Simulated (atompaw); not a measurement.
**Pseudopotential generation for beryllium: PAW (atompaw), PBE, scalar-relativistic.**

```json
{"Element": "beryllium (Be)", "Generator": "atompaw 4.2.0.5", "Type": "PAW", "Functional": "PBE", "Relativity": "scalar-relativistic", "Frozen core": "[He]", "Valence charge": "2", "Reference configuration": "2s2 2p0", "Partial waves": "2s (bound): rc 3.00 bohr; 2s channel at 1.45 Ry: rc 2.40 bohr; 2p (bound, empty): rc 3.00 bohr; 2p channel at 0.25 Ry: rc 3.00 bohr", "Local potential": "vpsmatchnc scheme with l = 2 at 1 Ry, radius 2.25 bohr", "Core correction": "smooth core density matched at 2.86 bohr", "Augmentation charge": "sinc compensation charge, radius 2.55 bohr; PAW radius 3.00 bohr; waves and projectors: custom rrkj vanderbiltortho"}
```

All-electron outer shells of the reference configuration (PBE, scalar-relativistic, ld1.x):

```csv
shell,level (eV),outermost node (bohr),outermost maximum (bohr)
1s,-106.21,–,0.27
2s,-5.61,0.59,2.04
2p,-2.02,–,2.28
```

Task: Estimate the cutoffs (Ry, on a coarse ladder) from which the occupation-weighted sum of valence levels, in a spherical-Bessel basis at the reference potential, stays within 10 and 1 mRy of its value at 400 Ry.

Result: 6 Ry and 6 Ry.

Task: What does a ghost test show?

Result: No extra level below or beside the all-electron valence levels (s, p, d, f tested).

Task: Is the overlap operator S = 1 + Σ q|β⟩⟨β| positive definite (Bessel basis up to 400 Ry)?

Result: Yes: its lowest eigenvalue is 0.56 (s channel).

The atompaw run behind this took 0.39 s of wall time on one thread (processor not recorded).
